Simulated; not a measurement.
Someone proposes this structure and relaxes it. [W(O)2F]+ (intended: SMILES [O]=[W+](=[O])[F]), bond W1-O3 stretched by 0.5 A.

```xyz
4

W      0.2194     0.4320     0.1804
O      1.5490    -0.3136    -0.6622
O     -0.7570    -1.0410     1.5595
F     -1.0115     0.9227    -1.0777
```
Charge +1, spin multiplicity 1.

Does this structure survive relaxation with PBE0/def2-TZVP with def2 ECPs, restricted, and what comes out?

After 8 energy evaluations the energy has fallen by 106.1 kcal/mol and the intended bonds are there. The end point (Cs): minimum.

Final geometry:
```xyz
4

W      0.1686     0.3827     0.2983
O      1.4095    -0.3886    -0.5034
O     -0.5487    -0.8373     1.1784
F     -1.0294     0.8432    -0.9734
```

Spin–orbit coupling is left out, which matters for heavy atoms. Bonds are judged by distance (1.2 times the sum of covalent radii, 1.32 for bridging hydrogen, 1.5 where pieces are held stiffly; atoms across a flat four-ring of two O, N, S or halogen bridges, and doubly bridged s-block atoms, are not joined).
